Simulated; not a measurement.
A set of 12 reactions (redistribution), with CCSD(T)/CBS values in kJ/mol:

```
                                                                                                   reaction      ΔE
              `[NH2][Al]([OH])[SiH3]` + `CO[CH2][AlH][CH3]` → `CO[CH2][AlH][SiH3]` + `[CH3][Al]([NH2])[OH]`     0.9
`[CH3][Ga]([NH2])[NH2]` + `C[O][Sc]([CH3])[O][SiH3]` → `C[O][Ga]([CH3])[NH2]` + `[CH3][Sc]([NH2])[O][SiH3]`    60.3
                                                   `[NH2][Zn][SH]` + `CC(C)BS` → `[SH][Zn][SH]` + `CC(C)BN`  -122.6
                                  `C[NH][SnH]([F])[O]C` + `F[SiH](F)S` → `C[NH][SnH2][O]C` + `F[Si](F)(F)S`   -79.7
                           `CS[SiH2][AlH][NH2]` + `OC([SiH3])Cl` → `CS[SiH2]O` + `[NH2][AlH][CH]([SiH3])Cl`  -190.0
                                      `FB(F)[SeH]` + `[CH3][Ga]([F])[I]` → `[CH3][Ga]([F])[SeH]` + `FB(F)I`    32.5
                                   `CS[SiH2][AlH][NH2]` + `O[BH][GaH2]` → `CS[SiH2]BO` + `[NH2][AlH][GaH2]`   -14.4
                                                      `CBOC(=O)O` + `OBC[SiH3]` → `CBCBO` + `O=C(O)O[SiH3]`    27.2
                            `F[SiH2][AlH2]` + `O[Si](F)([SiH3])Cl` → `F[SiH2][AlH][Cl]` + `O[SiH](F)[SiH3]`   -56.3
                                    `C[Te]C=N` + `C[CH2][AlH][SiH3]` → `N=C[Te][SiH3]` + `C[CH2][AlH][CH3]`   -86.8
                                `[SeH][SiH]1BS1` + `[CH3][In]([F])[F]` → `C[SiH]1BS1` + `[F][In]([F])[SeH]`   -40.9
                   `N[Si](Cl)(Cl)Cl` + `[OH][Hf]([F])([F])[F]` → `N[Si](O)(Cl)Cl` + `[F][Hf]([F])([F])[Cl]`   -38.8
```

Calculated with an electronic-structure code (gas phase, PBE0-D4/def2-TZVP geometries, no zero-point term in ΔE). CCSD(T)/CBS adds triple-zeta CCSD(T) − MP2 to the extrapolated MP2 energy (def2 sets, frozen cores). This one scheme is used for every species. Functionals use def2-TZVPP. B3LYP here is the variant with VWN-RPA as its local correlation; programs differ in this. def2 core potentials past Kr. For Ga, Hf, I, In, Sc, Se, Sn, Te outer-core shells are correlated without core-valence functions, which leaves a few kJ/mol of doubt a bond. Scalar relativity is left out up to krypton. Each species was taken in one conformer, which may not be the lowest.

Task: Give the mean, mean absolute and largest difference (level minus CCSD(T)/CBS, kJ/mol) for: PBE-D4, B3LYP-D4, ωB97M-V, B2PLYP, PBE, PBE0, SCS-MP2/def2-TZVPP, CCSD/def2-TZVPP, HF/def2-QZVPP, MP2/def2-QZVPP, SCS-MP2/def2-QZVPP, HF/CBS(def2), MP2/CBS(def2), CCSD/CBS(def2). (Estimate.)

Result: The calculation gave: 
```
             level  mean  mean absolute  largest
            PBE-D4   4.8            6.5     32.5
          B3LYP-D4   0.4            2.5     10.4
           ωB97M-V  -1.4            2.5     -5.7
            B2PLYP  -0.5            1.6     -3.0
               PBE   4.7            6.1     33.5
              PBE0   1.8            3.7     22.4
SCS-MP2/def2-TZVPP  -0.9            2.3     -7.3
   CCSD/def2-TZVPP  -1.0            2.4     -9.3
     HF/def2-QZVPP  -6.0            8.0    -21.1
    MP2/def2-QZVPP  -1.3            3.7    -14.7
SCS-MP2/def2-QZVPP  -1.0            2.2    -10.5
      HF/CBS(def2)  -6.1            8.1    -21.0
     MP2/CBS(def2)  -1.1            3.8    -15.8
    CCSD/CBS(def2)  -0.9            1.4     -3.7
```

The largest T1 diagnostic in the set is 0.016, for `[OH][Hf]([F])([F])[F]` (customary mark 0.02).

CCSD(T)/CBS is a level of theory with its own doubt, and the functionals carry their triple-zeta basis error, so these figures describe this set and don't rank the functionals.

Wall-clock times of runs on species here (4 to 15 atoms): PBE-D4/def2-TZVPP single point (47 runs), 1.2 to 15 s each on 2 to 4 threads, plus one NVIDIA H100 GPU for 5 of the runs; B3LYP-D4/def2-TZVPP single point (47 runs), 2 to 18 s each on 2 to 4 threads, plus one NVIDIA H100 GPU for 5 of the runs; wB97M-V/def2-TZVPP single point (47 runs), 3.8 to 33 s each on 2 to 4 threads, plus one NVIDIA H100 GPU for 5 of the runs; MP2/def2-QZVPP single point (42 runs), 4.8 to 54 s each on 2 to 4 threads, plus one NVIDIA H100 GPU for 6 of the runs; PBE0-D4/def2-TZVP relaxation (47 runs), 7.5 s to 7.6 min each on 2 to 4 threads, plus one NVIDIA H100 GPU for 7 of the runs; PBE0-D4/def2-TZVP vibrational analysis (36 runs), 34 s to 5 min each on 2 to 4 threads, plus one NVIDIA H100 GPU for 4 of the runs. They ran on various AMD EPYC, Arm Neoverse and Intel Xeon processors (where recorded). Some hosts and some GPUs were shared, and the program was a development build.
